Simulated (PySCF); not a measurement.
## Pauling's electronegativity from computed bond energies: partners of At

CCSD(T) in PySCF with def2-SVP on every atom (core potentials on Rb, Cs, At), for the lowest determinant that a PBE0 search found; no spin–orbit coupling. De of At2 is 1.36 eV.

| B | De(B₂) (eV) | De(AtB) (eV) |
| --- | --- | --- |
| K | 0.51 | 2.95 |
| F | 1.27 | 2.18 |
| Cs | 0.35 | 2.99 |
| Rb | 0.35 | 2.87 |

Task: With Δ = De(AtB) − [De(At₂) + De(B₂)]/2, give Δ and the electronegativity difference √(Δ/eV).

Result: 

| B | Δ (eV) | √Δ |
| --- | --- | --- |
| K | 2.02 | 1.42 |
| F | 0.86 | 0.93 |
| Cs | 2.13 | 1.46 |
| Rb | 2.02 | 1.42 |

The rule was made for single bonds and measured bond energies; here it is fed with computed well depths. With the arithmetic mean Δ turns negative when the two homonuclear bonds differ much, as for alkali hydrides.

Correlated steps freeze the inner cores (0 to 10 orbitals); shallow outer-core shells are correlated. Weak bonds: Cs2, Rb2. Basis-set superposition, not corrected here, can be much of De in a small basis, most of all at correlated wavefunction levels. These are scalar-relativistic numbers at best; spin–orbit coupling would shift them, the dissociation energy most. Where the molecule has an RHF reference, its open-shell atoms are computed with UHF.
